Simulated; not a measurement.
All-electron atom: the francium ion Fr4+ in [Hg] 6p3. Calculated with a radial shooting solver on a logarithmic mesh with Libxc functionals: scalar-relativistic Kohn-Sham, PBE, spin-polarised, spherical densities, finite nucleus; open shells are filled with parallel spins first (spin-orbit coupling, left out, can overturn this in heavy ions); Fermi nuclear charge, rms radius 5.6951 fm.

Local quantities along the radius. ELF = 1/(1 + alpha^2) is the electron localisation function; alpha = (tau - tau_W)/tau_unif compares the Pauli kinetic energy density with that of the uniform gas (summed over spins). tau is taken from the large components.

```
   r/bohr * ELF (the largest magnitude, 0.999, reaches the edge; | marks zero)
 0.001398 |                                                      *
  0.00188 |                                                      *
 0.002527 |                                                      *
 0.003398 |                                                      *
 0.004532 |                                                      *
 0.006093 |                                                     *
 0.008192 |                                                    *
  0.01101 |                                              *
  0.01481 |                              *
  0.01991 |                  *
  0.02677 |                       *
  0.03599 |                                    *
  0.04838 |                                       *
  0.06505 |                          *
  0.08746 |                   *
   0.1176 |                                  *
   0.1568 |                                   *
   0.2108 |                *
   0.2835 |                              *
   0.3811 |                                      *
   0.5124 |                    *
   0.6889 |                        *
   0.9262 |                                   *
    1.245 |                       *
    1.674 |                          *
    2.251 |                                       *
    3.026 |                            *
    4.069 |  *
    5.471 *
```

On this mesh the ELF has minima near r = 0.020, 0.087, 0.21, 0.60, 1.4 bohr, which separate the shells, and maxima near 0.042 (0.74), 0.14 (0.71), 0.33 (0.70), 0.93 (0.66), 2.3 (0.73).

Time and hardware: the run behind this took 0.27 s on one thread (processor not recorded).
